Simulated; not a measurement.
# Nudged elastic band run: H₈C₂₀Cl₃F

The input (input.yaml):

```yaml
crystal:
  lattice:
    - [5.048742, 0.0, 0.0]
    - [0.0, 5.048742, 0.0]
    - [0.0, 0.0, 18.800934]
  atoms:
    - { symbol: H, position: [0.4277868, 0.0, 0.0531888] }
    - { symbol: H, position: [0.0722132, 0.0, 0.0531888] }
    - { symbol: H, position: [0.9277868, 0.0, 0.0531888] }
    - { symbol: H, position: [0.5722132, 0.0, 0.0531888] }
    - { symbol: H, position: [0.4277868, 0.5, 0.0531888] }
    - { symbol: H, position: [0.0722132, 0.5, 0.0531888] }
    - { symbol: H, position: [0.9277868, 0.5, 0.0531888] }
    - { symbol: H, position: [0.5722132, 0.5, 0.0531888] }
    - { symbol: C, position: [0.25, 0.0, 0.0869478] }
    - { symbol: C, position: [0.75, 0.0, 0.0869478] }
    - { symbol: C, position: [0.25, 0.5, 0.0869478] }
    - { symbol: C, position: [0.75, 0.5, 0.0869478] }
    - { symbol: C, position: [0.25, 0.25, 0.1344189] }
    - { symbol: C, position: [0.75, 0.25, 0.1344189] }
    - { symbol: C, position: [0.25, 0.75, 0.1344189] }
    - { symbol: C, position: [0.75, 0.75, 0.1344189] }
    - { symbol: C, position: [-0.00083397, 0.24973767, 0.17818198] }
    - { symbol: C, position: [0.50083799, 0.24974245, 0.17817934] }
    - { symbol: C, position: [0.00032911, 0.74975419, 0.18572587] }
    - { symbol: C, position: [0.49968117, 0.74976659, 0.18572433] }
    - { symbol: C, position: [0.00289227, 0.01402053, 0.23007799] }
    - { symbol: C, position: [0.49713071, 0.01404172, 0.2300708] }
    - { symbol: C, position: [-0.00071844, 0.48383372, 0.22979055] }
    - { symbol: C, position: [0.50076044, 0.48383715, 0.22979246] }
    - { symbol: C, position: [0.25001351, 0.0900126, 0.26957388] }
    - { symbol: C, position: [0.75000769, 0.09050189, 0.27207278] }
    - { symbol: C, position: [0.25001889, 0.39845905, 0.27211584] }
    - { symbol: C, position: [0.75004288, 0.40813869, 0.2721067] }
    - { symbol: Cl, position: [0.74987753, 0.00077418, 0.36335481] }
    - { symbol: Cl, position: [0.25009935, 0.52615534, 0.36191975] }
    - { symbol: Cl, position: [0.75011709, 0.50469721, 0.36831147] }
    - { symbol: F, position: [0.74919839, 0.63463789, 0.466413] }
basis:
  ecutwfc: 420.0
kpoints:
  mp_grid: { grid: [2, 2, 1] }
hamiltonian:
  xc: pbesol
  pseudopotentials: { kind: paw, paw: { folder: soft_1 } }
scf:
  occupations: { method: fermi_dirac, width: 0.05 }
  lower_state_search: "off"
neb:
  images: 5
  f_tol: 0.05
  initial_path: idpp
  max_iterations: 19
  constraints: [{ sites: [0, 1, 2, 3, 4, 5, 6, 7, 8, 9, 10, 11, 12, 13, 14, 15] }]
  final_atoms:
    - { symbol: H, position: [0.42778688, 0.0, 0.05318885] }
    - { symbol: H, position: [0.07221316, 0.0, 0.05318885] }
    - { symbol: H, position: [0.92778692, 0.0, 0.05318885] }
    - { symbol: H, position: [0.5722132, 0.0, 0.05318885] }
    - { symbol: H, position: [0.42778688, 0.50000004, 0.05318885] }
    - { symbol: H, position: [0.07221316, 0.50000004, 0.05318885] }
    - { symbol: H, position: [0.92778692, 0.50000004, 0.05318885] }
    - { symbol: H, position: [0.5722132, 0.50000004, 0.05318885] }
    - { symbol: C, position: [0.25000002, 0.0, 0.08694781] }
    - { symbol: C, position: [0.75000006, 0.0, 0.08694781] }
    - { symbol: C, position: [0.25000002, 0.50000004, 0.08694781] }
    - { symbol: C, position: [0.75000006, 0.50000004, 0.08694781] }
    - { symbol: C, position: [0.25000002, 0.25000002, 0.13441885] }
    - { symbol: C, position: [0.75000006, 0.25000002, 0.13441885] }
    - { symbol: C, position: [0.25000002, 0.75000006, 0.13441885] }
    - { symbol: C, position: [0.75000006, 0.75000006, 0.13441885] }
    - { symbol: C, position: [-0.0017154, 0.25152924, 0.17782563] }
    - { symbol: C, position: [0.50172364, 0.24840126, 0.17848334] }
    - { symbol: C, position: [3.425e-05, 0.75095033, 0.1854281] }
    - { symbol: C, position: [0.49960582, 0.7489081, 0.18598589] }
    - { symbol: C, position: [0.00334289, 0.01643557, 0.22930265] }
    - { symbol: C, position: [0.50105133, 0.0114548, 0.23225773] }
    - { symbol: C, position: [-0.00154493, 0.48590545, 0.22948473] }
    - { symbol: C, position: [0.49683107, 0.4831196, 0.22902672] }
    - { symbol: C, position: [0.25030848, 0.09750675, 0.26774245] }
    - { symbol: C, position: [0.75939237, 0.0913124, 0.27465663] }
    - { symbol: C, position: [0.246342, 0.40119382, 0.2722627] }
    - { symbol: C, position: [0.74390198, 0.41219537, 0.27129724] }
    - { symbol: Cl, position: [0.83812619, 0.02682072, 0.36502302] }
    - { symbol: Cl, position: [0.21827362, 0.54192235, 0.36623628] }
    - { symbol: Cl, position: [0.71482887, 0.53048611, 0.35746649] }
    - { symbol: F, position: [1.0924086, 0.69681866, 0.45666763] }
  order_check: false
```

Launched with:

```bash
$ dft run input.yaml --threads 1 --pin off --max-ram 3072MiB --backend cpu --events-out ev --progress --plain --runs-dir out
```

Output, in part (warnings, iteration lines):

```
NEB end point (image 0): max|allowed force component| = 8.769e-3 eV/Å (the criterion of neb.relax_end_points is 1.000e-2)
NEB end point (image 6): max|allowed force component| = 2.557e-2 eV/Å (the criterion of neb.relax_end_points is 1.000e-2)
NEB iter   1: max|band force component| = 1.196e0 eV/Å  barrier→ = 0.3591 eV  barrier← = 0.2978 eV  Δτ_max = 0.2000 Å  (135 SCF iters)
NEB iter   2: max|band force component| = 5.385e-1 eV/Å  barrier→ = 0.1681 eV  barrier← = 0.1069 eV  Δτ_max = 0.1710 Å  (60 SCF iters)
NEB iter   3: max|band force component| = 5.556e-1 eV/Å  barrier→ = 0.1582 eV  barrier← = 0.0969 eV  Δτ_max = 0.0844 Å  (59 SCF iters)
NEB iter   4: max|band force component| = 2.380e-1 eV/Å  barrier→ = 0.1516 eV  barrier← = 0.0903 eV  CI = image 4  Δτ_max = 0.0453 Å  (53 SCF iters)
NEB iter   5: max|band force component| = 1.655e-1 eV/Å  barrier→ = 0.1530 eV  barrier← = 0.0917 eV  CI = image 4  Δτ_max = 0.0485 Å  (54 SCF iters)
NEB iter   6: max|band force component| = 9.524e-2 eV/Å  barrier→ = 0.1523 eV  barrier← = 0.0910 eV  CI = image 4  Δτ_max = 0.0212 Å  (52 SCF iters)
NEB iter   7: max|band force component| = 4.130e-2 eV/Å  barrier→ = 0.1521 eV  barrier← = 0.0909 eV  CI = image 4  Δτ_max = 0.0000 Å  (48 SCF iters)
```

The forces met the threshold. The order of the point at the top wasn't checked. Limits of this set-up: coarse k mesh, thin slab, slab without dipole correction, PAW files made for another functional, a typed lattice constant that wasn't relaxed here.

Final band:

```json
{"image": "0", "path coordinate (Å)": "0.00", "energy (eV)": "0.000"}
{"image": "1", "path coordinate (Å)": "0.32", "energy (eV)": "0.005"}
{"image": "2", "path coordinate (Å)": "0.63", "energy (eV)": "0.032"}
{"image": "3", "path coordinate (Å)": "0.95", "energy (eV)": "0.106"}
{"image": "4", "path coordinate (Å)": "1.27", "energy (eV)": "0.152"}
{"image": "5", "path coordinate (Å)": "1.62", "energy (eV)": "0.093"}
{"image": "6", "path coordinate (Å)": "1.98", "energy (eV)": "0.061"}
```

The run took 14 min on 1 thread of Intel(R) Xeon(R) Processor @ 2.50GHz (Skylake/Cascade Lake), on a shared host, peak memory 1.1 GiB.
